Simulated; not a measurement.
`F[CH2][AlH][SiH3]` + `[AlH2][SH]` → `[AlH2][S][AlH][SiH3]` + `CF`  (ligand exchange at the Al–C bond)

Calculated with an electronic-structure code (gas phase, PBE0-D4/def2-TZVP geometries, no zero-point term in ΔE). CCSD(T)/CBS is the MP2 limit (def2-TZVPP, def2-QZVPP) plus CCSD(T) − MP2 in def2-TZVPP, frozen cores. This one scheme is used for every species. DFT in def2-TZVPP. HSE06 is defined as in plane-wave codes. Each species was taken in one conformer, which may not be the lowest. Close contacts that the SMILES don't draw, and that count in the energies: H···Al 2.01 Å in `[AlH2][S][AlH][SiH3]`.

`F[CH2][AlH][SiH3]`:

```xyz
10

F    -1.143   -1.884   -0.304
C     0.150   -1.707   -0.811
Al    0.867    0.085   -0.356
Si   -0.533    1.621    0.948
H     0.777   -2.516   -0.414
H     0.106   -1.869   -1.897
H     2.334    0.423   -0.873
H     0.137    2.925    1.218
H    -1.805    1.908    0.226
H    -0.891    1.015    2.262
```

`[AlH2][SH]`:

Z-matrix (Å, degrees):
```
Al
S 1 2.181
H 1 1.579 2 116.5
H 1 1.581 2 118.9 3 -180.0
H 2 1.344 1 93.7 3 180.0
```

`[AlH2][S][AlH][SiH3]`:

```xyz
10

Al    0.568    1.633    0.088
S     2.071    0.497   -1.119
Al    0.682   -1.138   -1.275
Si   -0.905   -0.895    0.590
H    -0.796    1.960   -0.660
H     1.097    2.460    1.327
H     0.768   -2.340   -2.294
H    -2.344   -0.607    0.367
H    -0.370    0.350    1.313
H    -0.772   -1.921    1.662
```

`CF`:

```xyz
5

C     0.037   -0.033    0.036
F    -0.802    0.703   -0.770
H     1.034   -0.052   -0.411
H    -0.351   -1.050    0.122
H     0.082    0.432    1.023
```

(1) Is it downhill or uphill in electronic energy at CCSD(T)/CBS, and by how much? (Estimate.)

(2) What do these levels give: PBE0-D4, HSE06-D4, ωB97X-V, BLYP, CAM-B3LYP, CCSD(T)/def2-SVP? (Estimate.)

(3) What do rigid-rotor, harmonic-oscillator terms from PBE0-D4/def2-TZVP frequencies (298.15 K, 1 bar) make of the CCSD(T)/CBS value? (Best estimate.)

Largest T1 diagnostic among the species: 0.013.

Answers

(1) The calculation gave: Downhill: ΔE = -157.5 kJ/mol.

(2) Computed: PBE0-D4 -162.3, HSE06-D4 -162.3, ωB97X-V -149.7, BLYP -125.2, CAM-B3LYP -135.1, CCSD(T)/def2-SVP -151.5 kJ/mol.

(3) The program gave: ΔZPE = +14.3 kJ/mol, ΔH = -145.2 kJ/mol, ΔS = -43 J/(mol·K), ΔG = -132.3 kJ/mol. Modes under 50 cm⁻¹ make the entropy rough.

From PBE to PBE0 (25 % exact exchange), in def2-TZVPP and without D4, ΔE moves by −6.6 kJ/mol. At CCSD(T), def2-SVP lies +6.1 kJ/mol from the extrapolated value and def2-TZVPP +2.8 kJ/mol.

Wall times of runs on species here (5 to 10 atoms): HSE06-D4/def2-TZVPP single point (2 runs), 0.65 to 1.9 s each; PBE0-D4/def2-TZVPP single point (4 runs), 0.55 to 8.5 s each; wB97X-V/def2-TZVPP single point (4 runs), 1.8 to 20 s each; CCSD(T)/def2-QZVPP single point (2 runs), 16 to 59 s each; MP2/def2-QZVPP single point (2 runs), 27 to 48 s each; PBE0-D4/def2-TZVP vibrational analysis (4 runs), 7.5 s to 4.4 min each. They ran on 2 threads of Arm Neoverse V1 (where recorded). Some hosts were shared, and the program was a development build.
